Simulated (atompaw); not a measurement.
**Building the PAW (atompaw) potential for Co (LDA (PW92), scalar-relativistic).**

The input file (atompaw 4.2.0.5):

```
Co 27
LDA-PW scalarrelativistic loggrid 1500 logderivrange -2 5 176
4 4 3 0 0 0
4 0 1
4 1 0
3 2 8
0 0 0
c
c
c
v
c
c
v
v
2
2.90 2.20 2.70 2.15
y
0.4
n
y
0.9
n
y
0.9
n
custom rrkj gramschmidtortho sinc
3 0 troulliermartins
2.90
2.90
2.90
2.90
1.35
1.35
PWSCFOUT
UPFDX 0.0125d0 UPFXMIN -7.d0 UPFZMESH 27.d0
END
```

Command:

```bash
atompaw < Co.input > Co.log
```

Output (summary file):

```
Completed calculations for Co (AE)

 Exchange-correlation type: LDA, Perdew-Wang correlation

 Radial integration grid is logarithmic
 r0 =   3.0804019E-04 h =   8.3170852E-03   n =      1500 rmax =   8.0000000E+01

 Scalar relativistic calculation

 AEatom converged in  37 iterations
   nz     =  27.00
   delta  =       3.291623786168E-16

 All Electron Orbital energies:
  n  l      occupancy      energy
  1  0      2.0000000E+00 -5.5653202E+02
  2  0      2.0000000E+00 -6.5544392E+01
  3  0      2.0000000E+00 -7.1365432E+00
  4  0      1.0000000E+00 -3.3816938E-01
  2  1      6.0000000E+00 -5.6167358E+01
  3  1      6.0000000E+00 -4.4737620E+00
  4  1      0.0000000E+00 -6.6252226E-02
  3  2      8.0000000E+00 -3.3065228E-01

 Total energy
   Total                    :    -2781.64685712381242

 ---
 Completed calculations for Co (SC)

 Exchange-correlation type: LDA, Perdew-Wang correlation

 Radial integration grid is logarithmic
 r0 =   3.0804019E-04 h =   8.3170852E-03   n =      1500 rmax =   8.0000000E+01

 Scalar relativistic calculation

 SCatom converged in   6 iterations
   nz     =  27.00
   delta  =       5.551414272568E-15

 Valence Electron Orbital energies:
  n  l      occupancy      energy
   4  0      1.0000000E+00 -3.3816937E-01
   4  1      0.0000000E+00 -6.6252228E-02
   3  2      8.0000000E+00 -3.3065229E-01

 Total energy
   Total                    :    -2781.64685714155303
   Valence                  :     -156.95995078683853

 PAW parameters:
       lmax =            2
         rc =    2.9204131280240917
        irc =         1102
   rc_shape =    2.2009954119746209
    rc_vloc =    2.7097682722785521
    rc_core =    2.1646814189882306
   Vloc: Norm-conserving Troullier-Martins with l= 3;e=   0.0000E+00
   Projector type: RRKJ pseudization + Gram-Schmidt ortho.
   Sinc^2 compensation charge shape zeroed at   2.2010E+00

 Number of basis functions     6
 No.   n  nodes  l      Energy         Cp coeff         Occ
  1    4    3    0   -0.3381694E+00  0.1000000E+01  0.1000000E+01
  2  999    4    0    0.4000000E+00  0.1026044E-01  0.0000000E+00
  3    4    2    1   -0.6625223E-01  0.1000000E+01  0.0000000E+00
  4  999    3    1    0.9000000E+00  0.2440617E-01  0.0000000E+00
  5    3    0    2   -0.3306523E+00  0.1000000E+01  0.8000000E+01
  6  999    1    2    0.9000000E+00 -0.1858728E-02  0.0000000E+00

 Eigenvalues of overlap operator (in the basis of projectors):
    1        1.38445762E-02
    2        6.93218025E-02
    3        1.07970644E+00
    4        3.83332116E+00
    5        8.99934524E+00
    6        3.74902254E+03

 Orbital leakage outside PAW augmentation regions
   orb  is_core?  %out_of_sphere
   1 0    T          -0.00
   2 0    T           0.00
   3 0    T           0.00
   4 0    F          47.92
   2 1    T          -0.00
   3 1    T           0.01
   4 1    F          81.38
   3 2    F           3.82

 Summary of PAW energies
   Total valence energy     :   -156.95995217278275
   Smooth energy            :     32.93710989773383
   One center               :   -189.89706207051657
   Smooth kinetic           :     38.02447968416242
   Vloc energy              :     -1.14058866889422
   Smooth exch-corr         :     -6.21173040087600
   One-center xc            :   -108.01101060877512
```

The run took about 6.7 s on one core of a shared server CPU.
